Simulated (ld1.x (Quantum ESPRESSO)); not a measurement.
Building the TM semilocal potential for vanadium (V) (PBE, scalar-relativistic).

ld1.x (Quantum ESPRESSO) 7.5 input, shortened:

```
&input
   title='V', zed=23., rel=1, dft='PBE', iswitch=3,
   config='[Ar] 3d3 4s1 4p1 4f-2'
 /
 &inputp
   pseudotype=1, tm=.true., lloc=2,
   nlcc=.true., new_core_ps=.true., rcore=0.70
 /
4
3S  1  0   2.00   0.00  0.90  0.90  0.0
3P  2  1   6.00   0.00  1.30  1.30  0.0
4F  4  3  -2.00   0.25  1.55  1.55  0.0
3D  3  2   3.00   0.00  1.50  1.50  0.0
 &test
   configts(1)='3s2 3p6 3d3 4s1 4p1'
 /
```

Occupied shells without a wave of their own: 4p, 4s. They enter only through the test configuration that unscreens the potential, and ld1.x also counts them in the model core charge.

Calculated quality:

```json
{"Cutoffs needed": "140 Ry and 260 Ry (the cutoffs (Ry, on a coarse ladder) from which the occupation-weighted sum of valence levels, in a spherical-Bessel basis at the reference potential, stays within 10 and 1 mRy of its value at 400 Ry)", "Ghost test": "no extra level below or beside the all-electron valence levels (s, p, f, d tested); the semilocal form is local in each channel, so this says nothing of the separable form that plane-wave codes build from it (spherical-Bessel basis up to 400 Ry, 20 bohr box)", "Largest excitation error": "-712 meV (all-electron minus pseudo) for 3s2 3p6 3d3 4s0 4p0, out of 7 test configurations"}
```

ld1.x takes every shell without a wave as core, so the model core holds the 4p, 4s electrons as well and exchange and correlation see them twice. This cancels in the reference configuration, but the file is broken for other ones, and its errors say nothing about a proper core correction.

Generation and tests took about 2.6 s on one core of a shared server CPU.
